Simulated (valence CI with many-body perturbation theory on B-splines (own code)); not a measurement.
Fm⁸⁶⁺: key properties

Method: relativistic CI+MBPT: four valence electrons over a frozen Dirac-Fock core [Ne], a basis of 9 s, 9 p, 8 d, 6 f, 3 g, 1 h functions for each j, with the one-electron correlation potential Σ1 (screened to all orders), the two-electron term Σ2, the three-electron term Σ3, Breit, model QED; selected single and double excitations, second order for the rest, scaled by the run's own slope (own B-spline code, finite nucleus).

No measured spectrum was set against this ion. As an estimate, large intervals hold to a few tenths of a per cent, small ones and those within an open d or f shell to about a per cent.

Levels are named by their leading jj configuration (3d3/2^4 stands for four electrons in 3d with j = 3/2), which in mixed levels can hold well under half, so a name can repeat and another be missing.

Rates and lifetimes use the calculated energies. Strong lines usually hold to 10 to 20 %, long lifetimes can be off by a factor of two.

(1) What is the ground level?

(2) What are the static dipole polarisabilities of the lowest levels?

(3) What is the ionisation energy?

(4) How well does LS coupling describe the low levels?

(5) Where does the other parity begin?

(6) Name the longest-lived excited levels whose lifetime is computed, and their main decay.

Results:

(1) (3s^2 3p1/2^2) J=0, composition 67 % 3s²3p² ³P + 33 % 3s²3p² ¹S.

(2) (3s^2 3p1/2^2) J=0 0.000341 bohr³, of which the core gives 1.07e-05.

(3) 14186 eV; NIST lists 14180 ± 240 eV (theoretical).

(4) Among the lowest 20 levels the leading LS term, summed over configurations, holds 58 % on average. For single configurations the figures are 54 % in LS and 91 % in jj coupling. Terms mix most in the J = 2 level at 20773 × 10³ cm⁻¹, where the leading one holds 26 %.

(5) At (3s 3p1/2^2 3p3/2) J=2, 15124 × 10³ cm⁻¹.

(6) (3s^2 3p1/2 3p3/2) J=2 at 12937 × 10³ cm⁻¹ lives 580 ps, mostly by E2 to (3s^2 3p1/2^2) J=0.

Cost: the run behind this took 30 s on one thread of Arm Neoverse V1. The host was shared, so the time is rough.
